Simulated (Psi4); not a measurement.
Input for Psi4:
```
memory 2 GB

molecule {
0 2
  C     0.00052334    0.46021569    0.46078947
  F    -0.00116407   -0.45465534   -0.50735425
  H    -0.95081668    0.65452567    0.91257266
  H     0.95815328    0.67607827    0.88887881
}

set basis def2-sv(p)
set reference uhf
set freeze_core true

energy('mp2')
print_variables()
```

Q: What is the computed SCF-reference <S^2> (MP2/def2-SV(P) run with Psi4 1.11)?

A: 0.761

Q: Predict the nuclear repulsion energy from MP2/def2-SV(P).

A: 32.3360 Eh

Q: Estimate the total energy that MP2/def2-SV(P) returns for this input.

A: -138.576809 Ha

Q: What is the computed number of basis functions (MP2/def2-SV(P))?

A: 32

Q: Predict the MP2 correlation energy from MP2/def2-SV(P).

A: -0.2879 Eh

These values belong to the state on which the SCF converged, which isn't shown to be the lowest.
